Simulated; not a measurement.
Consider the substitution at a C–Si bond: `C[Si](F)(F)CO` + `NCN` → `NCNCO` + `C[SiH](F)F`.

Program: an electronic-structure code. Geometries: PBE0-D4/def2-TZVP. ΔE: electronic, gas phase. CBS: MP2 limit from def2 TZ/QZ plus the TZ coupled-cluster correction, frozen cores. DFT in def2-TZVPP. B3LYP here is the variant with VWN-RPA as its local correlation; programs differ in this. One conformer a species, not always the lowest.

```json
{"level": "PBE-D4", "ΔE (kcal/mol)": "4.6", "difference from CCSD(T)/CBS": "0.6"}
{"level": "r2SCAN-D4", "ΔE (kcal/mol)": "4.4", "difference from CCSD(T)/CBS": "0.4"}
{"level": "PBE0-D4", "ΔE (kcal/mol)": "4.4", "difference from CCSD(T)/CBS": "0.4"}
{"level": "ωB97X-V", "ΔE (kcal/mol)": "3.6", "difference from CCSD(T)/CBS": "-0.4"}
{"level": "ωB97M-V", "ΔE (kcal/mol)": "4.4", "difference from CCSD(T)/CBS": "0.4"}
{"level": "B2PLYP", "ΔE (kcal/mol)": "3.7", "difference from CCSD(T)/CBS": "-0.3"}
{"level": "PBE", "ΔE (kcal/mol)": "4.5", "difference from CCSD(T)/CBS": "0.5"}
{"level": "PBE0", "ΔE (kcal/mol)": "4.3", "difference from CCSD(T)/CBS": "0.3"}
{"level": "B3LYP", "ΔE (kcal/mol)": "4.1", "difference from CCSD(T)/CBS": "0.1"}
{"level": "HF/def2-TZVPP", "ΔE (kcal/mol)": "2.6", "difference from CCSD(T)/CBS": "-1.4"}
{"level": "SCS-MP2/def2-TZVPP", "ΔE (kcal/mol)": "2.9", "difference from CCSD(T)/CBS": "-1.1"}
{"level": "CCSD/def2-TZVPP", "ΔE (kcal/mol)": "3.5", "difference from CCSD(T)/CBS": "-0.5"}
{"level": "CCSD(T)/def2-TZVPP", "ΔE (kcal/mol)": "3.3", "difference from CCSD(T)/CBS": "-0.7"}
{"level": "HF/def2-QZVPP", "ΔE (kcal/mol)": "2.6", "difference from CCSD(T)/CBS": "-1.4"}
{"level": "MP2/def2-QZVPP", "ΔE (kcal/mol)": "3.5", "difference from CCSD(T)/CBS": "-0.5"}
{"level": "SCS-MP2/def2-QZVPP", "ΔE (kcal/mol)": "3.3", "difference from CCSD(T)/CBS": "-0.7"}
{"level": "CCSD(T)/CBS", "ΔE (kcal/mol)": "4.0", "difference from CCSD(T)/CBS": "0"}
```

Largest T1 diagnostic among the species: 0.011.

CCSD(T)/CBS has its own doubt, a few kJ/mol and more with outer-core shells, so smaller differences from it don't rank the levels.

Wall-clock times of runs on species here (8 to 13 atoms): PBE-D4/def2-TZVPP single point (4 runs), 1.9 to 4.9 s each on 2 to 4 threads; B97M-V/def2-TZVPP single point (3 runs), 4.6 to 9 s each on 2 to 4 threads; MP2/def2-QZVPP single point (4 runs), 13 to 52 s each on 2 to 4 threads; CCSD(T)/def2-TZVPP single point (4 runs), 13 s to 11 min each on 2 to 4 threads, plus one NVIDIA H100 GPU for one of the runs. They ran on various AMD EPYC and Arm Neoverse processors (where recorded). Some hosts and some GPUs were shared with other jobs. The program was a development build.
